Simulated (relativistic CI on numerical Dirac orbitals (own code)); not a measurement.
## Radial parameters of Rf27+

Method of calculation: Dirac-Coulomb-Breit CI, KLI orbitals optimised for each configuration, a model potential for QED, unscaled Slater integrals (own radial code, finite nucleus).

Slater integrals F^k, G^k are unscaled and averaged over j, outside the closed core [Kr] 4d10 4f14; ζ comes from projecting the Hamiltonian with its Breit term on Σ l·s of the shell.

- 5s2 5p6 5d9: ζ(5d) = 72739 cm⁻¹; <r>(5d) = 0.6234, <r^2>(5d) = 0.437 (bohr units).
- 5s2 5p6 5d8 5f: F^2(5d,5d) = 167270, F^4(5d,5d) = 115670, ζ(5d) = 72972, F^2(5d,5f) = 156890, F^4(5d,5f) = 107170, G^1(5d,5f) = 194320, G^3(5d,5f) = 124810, G^5(5d,5f) = 91229, ζ(5f) = 11929 cm⁻¹; <r>(5d) = 0.623, <r^2>(5d) = 0.4364, <r>(5f) = 0.6793, <r^2>(5f) = 0.5232 (bohr units).
- 5s2 5p5 5d10: ζ(5p) = 747950 cm⁻¹; <r>(5p) = 0.5649, <r^2>(5p) = 0.358 (bohr units).

(1) Give the Racah parameters of the d shell in 5s2 5p6 5d8 5f.

Averages of the first 10 configurations, taken without configuration mixing, which lowers the lowest level and can move excited configurations by several eV; other configurations of the list can lie among them:

| Configuration | Parity | States | Average energy above the lowest level (eV) |
| --- | --- | --- | --- |
| 5s2 5p6 5d9 | even | 10 | 10.5 |
| 5s2 5p6 5d8 5f | odd | 630 | 191.2 |
| 5s2 5p5 5d10 | odd | 6 | 219.9 |
| 5s2 5p6 5d8 6s | even | 90 | 196.7 |
| 5s2 5p6 5d8 5g | even | 810 | 362.1 |
| 5s2 5p5 5d9 5f | even | 840 | 399.1 |
| 5s 5p6 5d10 | even | 2 | 408.9 |
| 5s2 5p6 5d8 6p | odd | 270 | 273.5 |
| 5s2 5p6 5d7 5f 6s | odd | 3360 | 378.9 |
| 5s2 5p5 5d9 5g | odd | 1080 | 570.4 |

Answers

(1) B = F²/49 − 5F⁴/441 = 2102 cm⁻¹ and C = 35F⁴/441 = 9180 cm⁻¹.

Run time: the run behind this took 4.6 s on one thread of Arm Neoverse N1. The host was shared with other jobs.
